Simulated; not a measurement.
MoCp(NO)2F (C₅H₅FMoN₂O₂). The state is a singlet with charge 0. Geometry PBE-D4/def2-SVP; atoms count from 1.

| atom | x (Å) | y (Å) | z (Å) |
| --- | --- | --- | --- |
| Mo1 | 0.344 | -0.008 | 0.911 |
| C2 | 0.549 | -1.031 | -1.245 |
| C3 | 0.353 | 0.391 | -1.385 |
| C4 | -0.948 | 0.707 | -0.891 |
| C5 | -1.564 | -0.518 | -0.443 |
| C6 | -0.637 | -1.576 | -0.671 |
| H7 | 1.448 | -1.591 | -1.530 |
| H8 | 1.074 | 1.102 | -1.809 |
| H9 | -1.406 | 1.704 | -0.868 |
| H10 | -2.566 | -0.617 | -0.007 |
| H11 | -0.781 | -2.623 | -0.379 |
| N12 | -0.388 | 1.307 | 1.950 |
| O13 | -0.941 | 2.261 | 2.377 |
| N14 | 2.012 | 0.731 | 1.037 |
| O15 | 3.031 | 1.310 | 0.867 |
| F16 | 0.421 | -1.549 | 2.086 |

In the def2 sets Mo takes a core potential; there is no spin–orbit coupling. The restricted singlet is unstable towards broken spin symmetry in Hartree–Fock (as tested in another run); at PBE0-D4/def2-TZVP this wasn't settled.

Question: Estimate the Mulliken populations from the PBE0/def2-TZVP orbitals of the program.

Answer: 
```csv
atom,charge (e),d electrons
Mo1,1.03,4.21
C2,-0.18,–
C3,-0.14,–
C4,-0.14,–
C5,-0.18,–
C6,-0.11,–
H7,0.16,–
H8,0.16,–
H9,0.16,–
H10,0.16,–
H11,0.15,–
N12,-0.05,–
O13,-0.23,–
N14,-0.05,–
O15,-0.23,–
F16,-0.52,–
```
Mulliken values depend strongly on the basis.

Question: And the Mayer bond orders between heavy atoms (over 0.3)?

Answer: Mo1–C2 0.33 (2.39 Å); Mo1–C3 0.35 (2.33 Å); Mo1–C4 0.35 (2.33 Å); Mo1–C5 0.33 (2.40 Å); Mo1–N12 1.40 (1.83 Å); Mo1–O13 0.33 (2.99 Å); Mo1–N14 1.40 (1.83 Å); Mo1–O15 0.33 (2.99 Å); Mo1–F16 0.73 (1.94 Å); C2–C3 1.19 (1.44 Å); C2–C6 1.32 (1.43 Å); C3–C4 1.31 (1.43 Å); C4–C5 1.19 (1.44 Å); C5–C6 1.32 (1.43 Å); N12–O13 1.69 (1.18 Å); N14–O15 1.69 (1.18 Å).
